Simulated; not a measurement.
Saddle point of C₃H₁₁ClSi, singlet (C₃H₁₀Si (C[SiH](C)C) + HCl → C₂H₇ClSi (C[SiH](C)Cl) + CH₄; bonds formed: Si1–Cl7, C2–H6; bonds broken: Si1–C2, H6–Cl7), PBE0-D4/def2-TZVP structure:

Si1  (-0.273, 0.144, -0.562)
C2  (-0.654, 0.305, 1.599)
C3  (-0.320, -1.730, -0.401)
C4  (1.458, 0.586, -1.061)
H5  (-1.468, 0.473, -1.358)
H6  (-0.596, 1.262, 0.844)
Cl7  (-0.507, 2.771, -0.159)
H8  (-0.793, 1.063, 2.378)
H9  (-1.542, -0.322, 1.576)
H10  (0.248, -0.254, 1.839)
H11  (0.473, -2.139, 0.229)
H12  (-1.281, -2.111, -0.050)
H13  (-0.167, -2.121, -1.414)
H14  (1.998, -0.299, -1.407)
H15  (1.433, 1.349, -1.838)
H16  (1.992, 1.024, -0.214)
(Å)

Energies are electronic, without zero-point energy. Barriers and step energies count from the start structure reached by relaxing down the imaginary mode; all methods use the PBE0-D4 structures, on which another method's saddle can fall below an end. Program: an electronic-structure code. Basis: def2-TZVPP, with def2-QZVPP for the basis limit. Cores are frozen in the correlated methods. B3LYP uses VWN-RPA correlation. Extrapolation: Hartree–Fock as exp(−7.88 √X), correlation as X^−2.97.

```json
{"method": "SPW92", "barrier (eV)": "?", "step energy (eV)": "-0.956"}
{"method": "PBE-D4", "barrier (eV)": "1.523", "step energy (eV)": "-1.064"}
{"method": "BLYP-D4", "barrier (eV)": "1.667", "step energy (eV)": "-1.105"}
{"method": "r2SCAN-D4", "barrier (eV)": "1.591", "step energy (eV)": "-1.142"}
{"method": "B97M-V", "barrier (eV)": "?", "step energy (eV)": "-1.165"}
{"method": "PBE0-D4", "barrier (eV)": "1.645", "step energy (eV)": "-1.105"}
{"method": "B3LYP-D4", "barrier (eV)": "1.761", "step energy (eV)": "-1.138"}
{"method": "r2SCAN0-D4", "barrier (eV)": "1.677", "step energy (eV)": "-1.159"}
{"method": "BHLYP-D4", "barrier (eV)": "1.894", "step energy (eV)": "-1.198"}
{"method": "CAM-B3LYP-D4", "barrier (eV)": "1.831", "step energy (eV)": "-1.136"}
{"method": "wB97X-V", "barrier (eV)": "1.798", "step energy (eV)": "-1.147"}
{"method": "wB97M-V", "barrier (eV)": "1.722", "step energy (eV)": "-1.142"}
{"method": "B2PLYP", "barrier (eV)": "1.835", "step energy (eV)": "-1.162"}
{"method": "PBE-QIDH", "barrier (eV)": "1.746", "step energy (eV)": "-1.144"}
{"method": "RPA on PBE", "barrier (eV)": "1.911", "step energy (eV)": "-1.093"}
{"method": "HF", "barrier (eV)": "2.309", "step energy (eV)": "-1.321"}
{"method": "MP2", "barrier (eV)": "?", "step energy (eV)": "-1.150"}
{"method": "CCSD", "barrier (eV)": "1.968", "step energy (eV)": "-1.126"}
{"method": "CCSD(T)", "barrier (eV)": "1.875", "step energy (eV)": "-1.107"}
```

Problem. Fill in the withheld barriers. (Judge from chemistry; the value comes from the calculation.)

Solution. Computed: MP2 1.776; SPW92 1.282; B97M-V 1.773 eV. Each is the energy of the saddle less that of the start structure, by the same method.

For comparison, the barrier by CCSD(T) at an estimated basis limit (MP2 extrapolated from triple and quadruple zeta, plus CCSD(T) − MP2 in triple zeta) is 1.766 eV.

T1 diagnostic: at most 0.011.

For scale, one of the runs: CCSD(T)/def2-TZVPP, 331 basis functions, launched by `dft run in.yaml --threads 8 --pin off --events-out ev --progress --plain --max-ram 19148MiB`. The run took 6.1 min on 8 CPU threads of an Intel Xeon (shared host), with 14 GiB of host memory at its peak.
